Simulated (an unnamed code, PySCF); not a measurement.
Breaking the O6–H7 bond in AlH5O2 (SMILES O.[OH][AlH2]) (multiplicity 1 held, fragments rigid). Energies count from the point at 0.975 Å.
Geometry at that point (charge 0, multiplicity 1):
```xyz
8

Al     0.6369    -0.3381    -0.2165
H      1.1816    -1.6142     0.5474
H      1.6371     0.6731    -0.9246
O     -0.9788    -0.4324    -0.8683
H     -1.4064    -1.2539    -1.1093
O     -0.1270     0.9155     1.1627
H     -1.0434     0.9007     0.8291
H      0.1975     1.8242     1.1170
```

Restricted levels (R-, RO-) in cc, def2 and unpolarised 6-31G sets keep to the state of the molecule at rest. Active spaces are followed from a long bond inwards. Left out are points that failed, MP2 points in a non-variational dive below the minimum, coupled-cluster points behind a sign of a changed root (a jump of the amplitudes, or a one-step jump against full CI or MRCI), small-basis points behind a change of solution, and semi-empirical points at long bonds. Levels need not reach the same state.

Frozen-core correlation. Rows in 6-31G* carry no dispersion term and start afresh at each structure (6-31G* with six Cartesian d functions).

Codes used: unnamed code; PySCF for 6-31G* rows. Each number belongs to the level named beside it.

Energies in kcal/mol.

| R (Å) | R-HF/cc-pV(T+d)Z | R-BP86/6-31G* | R-B3LYP/cc-pV(T+d)Z | R-MP2/cc-pV(T+d)Z | FIC-MRCISD on CASSCF(4,3)/cc-pV(T+d)Z | FIC-MRCISD+Q on CASSCF(4,3)/cc-pV(T+d)Z |
|---|---|---|---|---|---|---|
| 0.780 | 28.6 | 37.8 | 33.2 | 33.1 | 31.9 | 32.5 |
| 0.878 | 3.8 | 8.3 | 6.3 | 6.1 | 5.6 | 5.8 |
| 0.975 | 0.0 | 0.0 | 0.0 | 0.0 | 0.0 | 0.0 |
| 1.073 | 7.1 | 2.6 | 4.3 | 4.6 | 5.2 | 4.9 |
| 1.170 | 19.5 | 10.4 | 13.8 | 14.6 | 15.6 | 15.1 |
| 1.317 | 41.9 | 25.8 | 31.5 | 33.3 | 34.9 | 34.2 |
| 1.463 | 64.8 | 41.5 | 49.6 | 52.5 | 54.5 | 53.8 |
| 1.707 | 99.2 | 64.6 | 76.0 | 81.0 | 83.5 | 83.0 |
| 1.951 | 127.7 | 83.5 | 97.1 | 104.2 | 105.8 | 106.1 |
| 2.243 | 155.3 | 101.2 | 116.7 | 126.4 | 121.9 | 123.3 |
| 2.633 | 183.9 | left out | 136.1 | 148.5 | 128.5 | 130.7 |
| 3.121 | left out | left out | 152.9 | left out | 129.0 | 131.4 |

Doubts at one or more of the structures used: a restricted determinant that unrestricted orbitals would lower (R-HF/cc-pV(T+d)Z, R-BP86/6-31G*, R-B3LYP/cc-pV(T+d)Z, R-MP2/cc-pV(T+d)Z); active orbitals that take no part (FIC-MRCISD on CASSCF(4,3)/cc-pV(T+d)Z, FIC-MRCISD+Q on CASSCF(4,3)/cc-pV(T+d)Z).
